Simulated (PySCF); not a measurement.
## 29Si chemical shifts

Single conformer, non-relativistic, one averaged value for each set of equivalent atoms, isolated molecule. Coordinates at the GFN2-xTB level; shieldings: GIAO PBE0/pcSseg-1; PySCF 2.14.

Shieldings were converted by a linear fit to measured shifts: 29Si: δ = 279.94 − 0.822σ (rms 8.9 ppm, 72 shifts, 25.8 ppm with the 6 outliers that the fit left out vs TMS, solution or neat liquid). A few per cent of atoms miss by over 2 rms, more outside the fitted compound classes.

Q: Give the 29Si shifts of `C=C[Si@@H]([SiH3])OC`, `CCO[C@@H](C)C[SiH](F)F`, `CC#CC[Si@H](C)CCl`.

A: 
```json
{"compound": "[CH2:1]=[CH:2][Si@@H:3]([SiH3:4])[O:5][CH3:6]", "environment": "Si3: silicon bonded to C, O, Si, H", "δ (ppm)": "-15.9"}
{"compound": "[CH2:1]=[CH:2][Si@@H:3]([SiH3:4])[O:5][CH3:6]", "environment": "Si4: silicon bonded to Si, 3 H", "δ (ppm)": "-109.8"}
{"compound": "CCO[C@@H](C)C[SiH](F)F", "environment": "silicon bonded to C, 2 F, H", "δ (ppm)": "-20.3"}
{"compound": "CC#CC[Si@H](C)CCl", "environment": "silicon bonded to 3 C, H", "δ (ppm)": "-20.0"}
```

Q: Match the shifts -8.4, -20.2, -41.2, -71.6 ppm to `F/C=C\O[SiH2]CC(F)(F)F`, `[SiH3]CP1CCSCC1`, `CC(F)(F)[Si@@H](S)C1CC1`, `P[SiH2][C@H]1C=C(Cl)C1`.

A: -8.4: CC(F)(F)[Si@@H](S)C1CC1 (silicon bonded to 2 C, S, H); -20.2: F/C=C\O[SiH2]CC(F)(F)F (silicon bonded to C, O, 2 H); -41.2: P[SiH2][C@H]1C=C(Cl)C1 (silicon bonded to C, P, 2 H); -71.6: [SiH3]CP1CCSCC1 (silicon bonded to C, 3 H).

Run times: 7 timed runs behind this (PBE0/pcSseg-1 NMR shielding; inputs of 15 to 21 atoms) took 22 s to 2.1 min of wall time each (median 55 s), on one thread of various AMD EPYC and Arm Neoverse processors (where recorded). Some hosts were shared with other jobs.
